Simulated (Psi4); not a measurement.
C3H7Se, charge -1, singlet, geometry from GFN2-xTB (a state made from the parent by changing its charge) (a gas-phase anion, which may not be bound at this level). Base run: PBE0/3-21G in Psi4.

Geometry (Å):
```xyz
11

C     -0.6007    -1.5999     1.0399
C      0.3386    -0.4306     0.8175
C      1.7328    -0.8955     0.4444
Se    -0.3805     0.7668    -0.5838
H     -0.2334    -2.2381     1.8492
H     -0.6773    -2.1918     0.1292
H     -1.5954    -1.2404     1.2954
H      0.3832     0.1862     1.7218
H      2.1553    -1.5170     1.2395
H      1.6957    -1.4754    -0.4765
H      2.3837    -0.0392     0.2799
```
Charge -1, spin multiplicity 1.
All else is at Psi4's defaults (density fitting, Cartesian functions).

Variants of this job, named by their change:

| change | E (Eh) | core-seconds (rough) |
|---|---|---|
| base | -2507.66995 | 6 |
| functional = m06-2x | -2508.11427 | 7 |
| functional = tpssh | -2508.01720 | 9 |
| functional = mn15 | -2507.59335 | 9 |
| functional = wb97x-v | -2507.83723 | 100 |
| functional = revpbe | -2507.84844 | 7 |
| functional = scan | -2508.22248 | 9 |
| functional = pw6b95 | -2509.32865 | 8 |
| functional = hse06 | -2507.66695 | 20 |
| functional = wb97m-v | -2507.88390 | 200 |
| functional = blyp | -2508.02851 | 5 |
| functional = r2scan | -2507.92008 | 10 |
| functional = m06 | -2507.95832 | 9 |

Totals shift with the method and basis; they matter in differences.

A gas-phase anion may not be bound at this level; its values then depend on the basis.
